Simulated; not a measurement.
Program: an electronic-structure code.

Input file:

```yaml
crystal:
  periodic: [false, false, false]
  atoms:
    - { symbol: Li, position_ang: [-0.783451, 0.2778, 1.723504] }
    - { symbol: Al, position_ang: [-0.945722, -1.133861, -0.304366] }
    - { symbol: C, position_ang: [0.446176, 0.49316, 0.07521] }
    - { symbol: O, position_ang: [-0.876977, -1.973118, -1.776613] }
    - { symbol: H, position_ang: [1.054323, 0.543578, -0.837333] }
    - { symbol: H, position_ang: [-0.039001, 1.48807, 0.197868] }
    - { symbol: H, position_ang: [1.144653, 0.304381, 0.92173] }
total_charge: -1
basis:
  gaussian: { orbitals: "6-31G" }
hamiltonian:
  xc: b3lyp
md:
  timestep: 0.5
  n_steps: 25
  ensemble: nve
  temperature: 1000.0
  initial_velocities: maxwell_boltzmann
  seed: 418346
  temperature_schedule: [{ n_steps: 10, end_temperature: 100.0 }]
scf:
  lower_state_search: "off"
```

Launched with:

```bash
$ dft run input.yaml --threads 1 --pin off --max-ram 2048MiB --backend cpu --events-out ev --progress --plain --runs-dir out
```

Q: What happens when this is run?

A: The input was rejected before any iteration.

```
Error: invalid value for `md.temperature_schedule`: only applies to ensemble: nvt_langevin, nvt_nose_hoover or npt_langevin, whose set-point it moves — drop it or switch ensemble
```

Timing: the B3LYP/6-31G dynamics run behind this (7 atoms in its input) lasted 0.02 s of wall time on one thread of Arm Neoverse V2. The host was shared with other jobs. The program was a development build.
